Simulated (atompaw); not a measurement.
**tellurium (Te) PAW (atompaw): all-electron and pseudo phase curves**

* Element: Te (Z = 52)
* Generator: atompaw 4.2.0.5
* Type: PAW
* Functional: LDA (PW92)
* Relativity: scalar-relativistic
* Frozen core: [Ar] 3d10
* Valence charge: 24
* Reference configuration: 4s2 4p6 4d10 5s2 5p4
* Partial waves: 4s (bound): rc 0.85 bohr; 5s (bound): rc 1.55 bohr; 4p (bound): rc 1.05 bohr; 5p (bound): rc 1.25 bohr; 4d (bound): rc 1.55 bohr; 4d channel at -1.2 Ry: rc 1.55 bohr
* Local potential: bessel scheme, radius 1.50 bohr
* Core correction: smooth core density matched at 1.05 bohr
* Augmentation charge: besselshape compensation charge, radius 1.20 bohr; PAW radius 1.55 bohr; waves and projectors: custom polynom2 7 10 vanderbiltortho

The phase is arctan(r·u′/u) with u = r·R(r), unwrapped; energies in Ry, scanned from -14 to 5 Ry. A pole is an energy at which the radial function vanishes at the test radius. The pseudo phase is shifted by a multiple of π to meet the all-electron one at the reference energy, and phase errors are pseudo minus all-electron; the curves can meet again beyond the range given. Levels narrower than the energy grid can be missing from the lists of poles.

```
channel  radius (bohr)  reference energy (Ry)  poles, all-electron  poles, pseudo  unbroken range about the reference energy with phases within 0.05 rad  phase error 1 Ry above the reference energy (rad)
      s           1.55                  -1.13               -11.78         -11.78                                                        the whole range                                             -0.002
      p           1.55                  -0.45                -7.91          -7.91                                                        the whole range                                             +0.000
      d           1.55                  -3.06                -1.96          -1.96                                                              below 4.6                                             +0.000
```

Phases in the s channel:

```
E (Ry)  all-electron  pseudo
-14.00         1.318   1.317
-13.52         1.289   1.287
-13.04         1.226   1.223
-12.56         0.962   0.957
-12.08        -1.315  -1.315
-11.60        -1.624  -1.625
-11.12        -1.693  -1.694
-10.64        -1.726  -1.727
-10.16        -1.747  -1.748
 -9.68        -1.764  -1.765
 -9.20        -1.778  -1.779
 -8.72        -1.791  -1.793
 -8.24        -1.804  -1.806
 -7.76        -1.817  -1.819
 -7.28        -1.831  -1.833
 -6.80        -1.846  -1.848
 -6.32        -1.863  -1.864
 -5.84        -1.881  -1.883
 -5.36        -1.902  -1.903
 -4.88        -1.926  -1.927
 -4.40        -1.954  -1.955
 -3.92        -1.987  -1.988
 -3.44        -2.028  -2.029
 -2.96        -2.079  -2.080
 -2.48        -2.143  -2.144
 -2.00        -2.229  -2.229
 -1.52        -2.345  -2.345
 -1.04        -2.507  -2.507
 -0.56        -2.733  -2.733
 -0.08        -3.033  -3.036
  0.40        -3.376  -3.382
  0.88        -3.693  -3.703
  1.36        -3.939  -3.950
  1.84        -4.115  -4.128
  2.32        -4.242  -4.255
  2.80        -4.335  -4.348
  3.28        -4.404  -4.418
  3.76        -4.459  -4.473
  4.24        -4.502  -4.516
  4.72        -4.537  -4.553
```

The atompaw run behind this took 2.6 s on one thread (processor not recorded).
